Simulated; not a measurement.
Reactions of C$_{2}$H$_{8}$BFSi (`B[SiH](F)CC`).

Gas-phase electronic energies from the program, PBE0-D4/def2-TZVP geometries. CCSD(T)/CBS adds triple-zeta CCSD(T) − MP2 to the extrapolated MP2 energy (def2 sets, frozen cores). This one scheme is used for every species. Elements past krypton have def2 core potentials. For I outer-core shells are correlated without core-valence functions, which leaves a few kJ/mol of doubt a bond. Each species was taken in one conformer, which may not be the lowest.

Task: Order these by ΔE at CCSD(T)/CBS, lowest first. (An estimate is asked.)
A. `B[SiH](F)CC` → `CB([SiH3])CF`
B. `B[SiH](F)CC` + `CCCBO` → `BCCBO` + `CC[SiH](C)F`
C. `B[SiH](F)CC` + HI → `BI` + `CC[SiH2]F`
D. `B[SiH](F)CC` + `COCN` → `BNCOC` + `CC[SiH2]F`
E. `B[SiH](F)CC` + `CC1CC1` → `CC[SiH2]F` + `BC1(C)CC1`
F. `B[SiH](F)CC` + `O[SiH3]` → `CCO[SiH3]` + `B[SiH2]F`
G. `B[SiH](F)CC` + `OC(F)Cl` → `BOC(F)Cl` + `CC[SiH2]F`
H. `B[SiH](F)CC` + `O[SiH2]N[SiH3]` → `CC[SiH](O)F` + `B[SiH2]N[SiH3]`

Result: D (-173.0 kJ/mol), G (-153.1 kJ/mol), C (-103.6 kJ/mol), B (-70.5 kJ/mol), E (-54.6 kJ/mol), H (-7.9 kJ/mol), F (+78.4 kJ/mol), A (+157.6 kJ/mol).

Largest T1 diagnostic: 0.013, for `BOC(F)Cl`.

Wall times of runs on species here: PBE0-D4/def2-TZVP vibrational analysis (12 runs), 3.6 s to 3.2 min each. They ran on 2 to 4 threads of various AMD EPYC, Arm Neoverse and Intel Xeon processors (where recorded), plus one NVIDIA H100 GPU for one of the runs. Some shared hosts and GPUs; development build.
